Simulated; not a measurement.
A set of 12 reactions (atomization), with CCSD(T)/CBS values in kJ/mol:

| reaction | ΔE |
| --- | --- |
| `NBO[SiH2]Cl` → B• + Cl• + 5 H• + N• + O• + Si• | 3758.1 |
| `[CH3][GaH-]([CH3])[OH2+]` → 2 C• + Ga• + 9 H• + O• | 4404.5 |
| `ClC1C=CC1` → 4 C• + Cl• + 5 H• | 4101.8 |
| `[F][Sn][SH]` → F• + H• + S• + Sn• | 1195.9 |
| `CC[O][GaH2]` → 2 C• + Ga• + 7 H• + O• | 3818.5 |
| `F[SiH2]N[SiH2][SiH3]` → F• + 8 H• + N• + 3 Si• | 4259.5 |
| `[OH][Zn][SiH3]` → 4 H• + O• + Si• + Zn (atom) | 1905.0 |
| `C=[CH][SnH][Cl]`• → 2 C• + Cl• + 4 H• + Sn• | 2706.1 |
| `CC#N` → 2 C• + 3 H• + N• | 2567.2 |
| `CC1=CC=N1` → 4 C• + 5 H• + N• | 4168.0 |
| `BC[SiH2]N=C=C` → B• + 3 C• + 8 H• + N• + Si• | 5394.5 |
| `NC(F)([SiH3])BO` → B• + C• + F• + 7 H• + N• + O• + Si• | 4699.6 |

Program: an electronic-structure code. Geometries: PBE0-D4/def2-TZVP. ΔE: electronic, gas phase. CBS: MP2 limit from def2 TZ/QZ plus the TZ coupled-cluster correction, frozen cores. Small cases extrapolate CCSD(T) itself. Functionals use def2-TZVPP. B3LYP here is the variant with VWN-RPA as its local correlation; programs differ in this. Open shells (•) are unrestricted, without spin–orbit coupling. Spin–orbit coupling would lower the free atoms: a little for B, C, Cl, F, O, S, Si; clearly for Ga; strongly for Sn. Elements past krypton have def2 core potentials. For Ga, Sn outer-core shells are correlated without core-valence functions, so the limit isn't a true one: a few kJ/mol of doubt a bond, and 10 to 20 or more in all where bonds break to atoms. Scalar relativity is left out up to krypton. One conformer a species, not always the lowest.

(1) Give the mean, mean absolute and largest difference (level minus CCSD(T)/CBS, kJ/mol) for: PBE-D4, r2SCAN-D4, ωB97X-V, ωB97M-V, r2SCAN, B3LYP, HF/def2-TZVPP, SCS-MP2/def2-TZVPP, CCSD(T)/def2-TZVPP, HF/def2-QZVPP, MP2/def2-QZVPP, HF/CBS(def2), MP2/CBS(def2), CCSD/CBS(def2). (An estimate is asked.)

The largest T1 diagnostic in the set is 0.019, for `CC1=CC=N1` (customary mark 0.02).

CCSD(T)/CBS is a level of theory with its own doubt, and the functionals carry their triple-zeta basis error, so these figures describe this set and don't rank the functionals.

Answers

(1) The calculation gave: 
| level | mean | mean absolute | largest |
| --- | --- | --- | --- |
| PBE-D4 | 65.7 | 75.3 | 182.1 |
| r2SCAN-D4 | 6.5 | 15.4 | 53.0 |
| ωB97X-V | 11.5 | 15.7 | 41.9 |
| ωB97M-V | 9.1 | 19.5 | 49.8 |
| r2SCAN | 1.7 | 13.6 | 45.4 |
| B3LYP | -33.3 | 36.8 | -72.6 |
| HF/def2-TZVPP | -986.5 | 986.5 | -1381.3 |
| SCS-MP2/def2-TZVPP | -53.0 | 53.0 | -77.8 |
| CCSD(T)/def2-TZVPP | -95.1 | 95.1 | -133.4 |
| HF/def2-QZVPP | -980.2 | 980.2 | -1373.6 |
| MP2/def2-QZVPP | 15.7 | 26.0 | 53.1 |
| HF/CBS(def2) | -979.2 | 979.2 | -1372.4 |
| MP2/CBS(def2) | 54.1 | 54.1 | 94.8 |
| CCSD/CBS(def2) | -55.5 | 55.5 | -89.4 |

Wall-clock times of runs on species here (4 to 14 atoms): PBE-D4/def2-TZVPP single point (12 runs), 0.45 to 3.8 s each on 2 to 4 threads, plus one NVIDIA H100 GPU for one of the runs; r2SCAN-D4/def2-TZVPP single point (12 runs), 0.85 to 7 s each on 2 to 4 threads, plus one NVIDIA H100 GPU for one of the runs; B97M-V/def2-TZVPP single point (9 runs), 1.2 to 15 s each on 2 to 4 threads; MP2/def2-QZVPP single point (9 runs), 3.6 to 41 s each on 2 to 4 threads, plus one NVIDIA H100 GPU for one of the runs; CCSD(T)/def2-QZVPP single point (2 runs), 35 to 39 s each on 4 threads; PBE0-D4/def2-TZVP vibrational analysis (9 runs), 10 s to 3.3 min each on 2 to 4 threads. They ran on various AMD EPYC, Arm Neoverse and Intel Xeon processors (where recorded). Some hosts and some GPUs were shared, and the program was a development build.
